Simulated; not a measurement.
All-electron atom: the curium ion Cm80+ in [Ne] 3s2 3p4. All-electron calculation, scalar-relativistic Kohn-Sham, exchange-only LDA, spin-polarised, spherical densities, point nucleus; open shells are filled with parallel spins first (spin-orbit coupling, left out, can overturn this in heavy ions). Program: a radial shooting solver on a logarithmic mesh with Libxc functionals.

Unscreened Slater integrals over Kohn-Sham orbitals (cm^-1). They are taken over the spin-up orbitals.

\begin{tabular}{lr}
integral & value \\ \hline
F0(3p,3p) & 1485100 \\
F2(3p,3p) & 736460 \\
F0(3p,3s) & 1495400 \\
G1(3p,3s) & 971500 \\
F0(3p,2p) & 1968600 \\
F2(3p,2p) & 512970 \\
G0(3p,2p) & 209230 \\
G2(3p,2p) & 231590 \\
F0(3s,3s) & 1509800 \\
F0(3s,2p) & 1966400 \\
G1(3s,2p) & 212670 \\
F0(2p,2p) & 3996500 \\
F2(2p,2p) & 1874600 \\
\end{tabular}

Derived for the open shells (J is the average intra-shell exchange parameter used in DFT+U). 3p: J = F2/5 = 147300 cm^-1.

Time and hardware: the calculation behind this took 0.16 s (wall time) on one thread (processor not recorded).
